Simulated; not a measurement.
Au(pzH)F (C3H4AuFN2). Charge 0, multiplicity 1. Geometry PBE-D4/def2-SVP.

Cartesian coordinates in Å:
```
Au -0.641 1.843 1.735
N -0.183 0.380 0.445
C -0.461 -0.939 0.469
C 0.077 -1.570 -0.673
C 0.701 -0.553 -1.394
N 0.521 0.594 -0.688
H -1.032 -1.357 1.305
H 0.019 -2.630 -0.939
H 1.251 -0.558 -2.340
H 0.835 1.542 -0.901
F -1.087 3.250 2.982
```

In the def2 sets Au takes a core potential; there is no spin–orbit coupling.

(1) Estimate the orbital energies around the gap (eV) with PBE-D4/def2-TZVP, PBE-D4/def2-TZVPD, r2SCAN-D4/def2-TZVP, PBE0-D4/def2-TZVP, PBE0-D4/def2-TZVPD.

Answers

(1) 
```csv
orbital,PBE-D4/def2-TZVP,PBE-D4/def2-TZVPD,r2SCAN-D4/def2-TZVP,PBE0-D4/def2-TZVP,PBE0-D4/def2-TZVPD
HOMO−9,-8.62,-8.67,-8.92,-10.23,-10.27
HOMO−8,-8.57,-8.65,-8.82,-10.04,-10.11
HOMO−7,-8.27,-8.33,-8.58,-9.97,-10.03
HOMO−6,-7.71,-7.75,-7.97,-9.05,-9.09
HOMO−5,-7.47,-7.52,-7.72,-8.75,-8.78
HOMO−4,-6.83,-6.85,-7.15,-8.40,-8.41
HOMO−3,-6.81,-6.83,-7.14,-8.37,-8.39
HOMO−2,-6.10,-6.13,-6.33,-7.49,-7.56
HOMO−1,-5.91,-5.98,-6.18,-7.19,-7.21
HOMO,-5.69,-5.76,-5.93,-7.13,-7.18
LUMO,-2.14,-2.19,-2.02,-1.25,-1.30
LUMO+1,-1.00,-1.23,-0.53,-0.15,-0.51
LUMO+2,-0.71,-0.78,-0.44,0.33,0.15
LUMO+3,-0.36,-0.53,0.07,0.51,0.25
LUMO+4,0.24,-0.26,0.66,0.88,0.49
LUMO+5,0.34,0.10,1.00,1.25,0.69
```

Wall times with 11 atoms in the input: PBE-D4/def2-TZVP single point, 4.6 s; PBE-D4/def2-TZVPD single point, 7 s; r2SCAN-D4/def2-TZVP single point, 8 s; PBE0-D4/def2-TZVP single point, 9.5 s; PBE0-D4/def2-TZVPD single point, 11 s. They ran on 4 threads of Intel Xeon at 2.5 GHz. This isn't a like-for-like benchmark. The hosts were shared with other jobs. The program was a development build.
